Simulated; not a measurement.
ClGa, singlet, geometry from GFN2-xTB (such geometries of metal compounds can be far from the true shape). Base run: BLYP/cc-pVTZ.

Geometry (Å):
```xyz
2

Ga     0.0000     0.0000    -0.7683
Cl     0.0000     0.0000     1.4010
```
Charge 0, spin multiplicity 1.
All else is at the program's defaults.
Base energy -2385.25138 Eh.

The base run was repeated with changes; each row names its change, and settings that it needs were set with it.

| change | ΔE vs base (eV) | <S^2> |
|---|---|---|
| base | 0.00 | 0.000 |
| charge = 0; multiplicity = 5 | (withheld) | (withheld) |
| charge = -1; multiplicity = 2; reference = restricted open-shell | 0.41 | 0.750 |
| charge = -1; multiplicity = 2 | 0.40 | 0.752 |
| charge = 2; multiplicity = 1 | (withheld) | 0.000 |
| charge = 1; multiplicity = 4; reference = restricted open-shell | (withheld) | 3.750 |
| charge = 1; multiplicity = 2 | 9.72 | 0.752 |
| reference = unrestricted | 0.00 | 0.000 |
| charge = 1; multiplicity = 4 | 15.53 | 3.753 |
| charge = 0; multiplicity = 3; reference = restricted open-shell | 3.75 | 2.000 |
| charge = 1; multiplicity = 2; reference = restricted open-shell | 9.74 | 0.750 |
| charge = 0; multiplicity = 3 | 3.73 | 2.002 |

### Question
What belongs in the gaps?

### Answer

- charge = 0; multiplicity = 5, ΔE vs base (eV): 9.79
- charge = 0; multiplicity = 5, <S^2>: 6.003
- charge = 2; multiplicity = 1, ΔE vs base (eV): 27.58
- charge = 1; multiplicity = 4; reference = restricted open-shell, ΔE vs base (eV): 15.59

All states are at the same geometry, so the differences are vertical. Another spin state of an ion may lie lower. Anions depend strongly on diffuse functions, and one that lies above the neutral species isn't bound at this level. A row whose <S^2> is well above S(S+1) is a mixture of spin states.
